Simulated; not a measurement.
Program: an electronic-structure code.

Input file:

```yaml
crystal:
  periodic: [false, false, false]
  atoms:
    - { symbol: Ge, position_ang: [0.440628, 0.0, -0.222939] }
    - { symbol: F, position_ang: [0.333027, 0.0, 1.546216] }
    - { symbol: H, position_ang: [1.94973, 0.0, -0.558746] }
    - { symbol: H, position_ang: [-0.270088, 1.285729, -0.702839] }
    - { symbol: H, position_ang: [-0.270088, -1.285729, -0.702839] }
    - { symbol: H, position_ang: [-2.980213, 0.0, 1.489781] }
    - { symbol: H, position_ang: [-2.272794, 0.0, 1.744766] }
basis:
  gaussian: { orbitals: def2-mTZVP }
hamiltonian:
  xc: pbe
  dispersion: d4
neb:
  order_check: false
  images: 7
  f_tol: 0.05
  max_iterations: 8
  max_displacement: 0.02
  optimiser: lbfgs
  final_atoms:
    - { symbol: Ge, position_ang: [0.440628, 0.0, -0.222939] }
    - { symbol: F, position_ang: [0.333027, 0.0, 1.546216] }
    - { symbol: H, position_ang: [1.94973, 0.0, -0.558746] }
    - { symbol: H, position_ang: [-0.270088, 1.285729, -0.702839] }
    - { symbol: H, position_ang: [-0.270088, -1.285729, -0.702839] }
    - { symbol: H, position_ang: [-2.980213, 0.0, 1.489781] }
    - { symbol: H, position_ang: [-2.272794, 0.0, 1.744766] }
  initial_path: idpp
```

Launched with:

```bash
$ dft run input.yaml --threads 1 --pin off --max-ram 2048MiB --backend cpu --events-out ev --progress --plain --runs-dir out
```

Task: Does this input run?

Result: The program refused the input.

```
Error: invalid value for `neb.final_atoms`: is identical to crystal.atoms — the two endpoints must differ for a path to exist
```

Time and hardware: the PBE-D4/def2-mTZVP path search behind this (7 atoms in its input) lasted 0.03 s of wall time on one thread of Arm Neoverse V1. The host was shared with other jobs. The program was a development build.
